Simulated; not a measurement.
Results of a calculation; reference values are marked as such.
Initial-state core-level shifts of neutral roentgenium when its valence configuration changes from [Rn] 5f14 6d10 7s1. Code: a radial shooting solver on a logarithmic mesh with Libxc functionals. Model: Dirac Kohn-Sham, BLYP, spin-unpolarised, spherical densities, point nucleus; open shells are shared between the two j in proportion to 2j + 1. Shifts are changes of the shell-averaged eigenvalues in eV (positive: less bound).

[
 {"valence": "5f14 6d9 7s2", "3s": "-1.593", "4s": "-1.578", "5s": "-1.568", "5d": "-1.574"},
 {"valence": "5f14 6d9 7s1 7p1", "3s": "-3.979", "4s": "-3.972", "5s": "-3.965", "5d": "-3.965"},
 {"valence": "5f14 6d8 7s1 7p2", "3s": "-7.875", "4s": "-7.855", "5s": "-7.833", "5d": "-7.830"},
 {"valence": "5f13 6d8 7s2 7p2", "3s": "-19.487", "4s": "-19.169", "5s": "-18.418", "5d": "-17.339"},
 {"valence": "5f13 6d9 7s2 7p1", "3s": "-15.287", "4s": "-14.989", "5s": "-14.266", "5d": "-13.197"},
 {"valence": "5f14 6d10 7p1", "3s": "-2.320", "4s": "-2.328", "5s": "-2.333", "5d": "-2.328"},
 {"valence": "5f12 6d10 7s1 7p2", "3s": "-27.196", "4s": "-26.597", "5s": "-25.089", "5d": "-22.874"},
 {"valence": "5f14 6d9.5 7s0.5 7p1", "3s": "-3.132", "4s": "-3.133", "5s": "-3.132", "5d": "-3.130"},
 {"valence": "5f14 6d8 7s2 7p1", "3s": "-5.773", "4s": "-5.747", "5s": "-5.724", "5d": "-5.728"}
]

Time and hardware: 10 timed runs behind this took 0.31 to 0.34 s of wall time each (median 0.33 s), on one thread (processor not recorded).
